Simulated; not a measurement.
Al2ClFH4Si (`F[SiH]([AlH2])[AlH][Cl]`). Charge 0, multiplicity 1.

```xyz
9

F    -0.515    2.001    1.767
Si   -0.793    0.823    0.700
Al    0.479    0.628   -1.426
Al    0.137   -1.366    1.219
Cl    0.508   -1.827   -0.919
H    -2.275    0.656    0.609
H    -0.281    0.633   -2.818
H     2.028    0.954   -1.291
H     0.712   -2.502    2.159
```

(1) What are the harmonic wavenumbers in cm⁻¹ at PBE0-D4/def2-TZVP (finite differences of forces, unscaled)? (An estimate is asked.)

(2) Is this a minimum?

(3) Give the ideal-gas thermochemistry at 298.15 K and 1 bar (rigid rotor, harmonic oscillator; point group C1, symmetry number 1).

(4) And at 400, 500, 600, 800 and 1000 K?

Results:

(1) Computed: 40, 132, 162, 188, 193, 325, 356, 386, 396, 422, 434, 538, 606, 636, 736, 786, 865, 1904, 1921, 1935, 2165.

(2) Yes, all 21 modes are real.

(3) Zero-point energy 90.5 kJ/mol; H(298) − E = 116.1 kJ/mol; entropy 389.1 J/(mol·K), of which translation 170.5, rotation 120.9, vibration 97.7; G(298) − E = 0.1 kJ/mol. Modes under 100 cm⁻¹ are hindered rotations or soft bends, so the harmonic entropy is rough.

(4) 
```tsv
T (K)	H − E (kJ/mol)	S (J/mol/K)	G − E (kJ/mol)
400	130.5	430.3	-41.7
500	145.8	464.6	-86.5
600	162.2	494.3	-134.4
800	196.9	544.2	-238.5
1000	233.5	585.0	-351.5
```

Wall times of runs on this molecule (9 atoms): PBE0-D4/def2-TZVP relaxation, 39 s; PBE0-D4/def2-TZVP vibrational analysis, 2.7 min. They ran on 4 threads of Arm Neoverse V2. The hosts were shared with other jobs. The program was a development build.
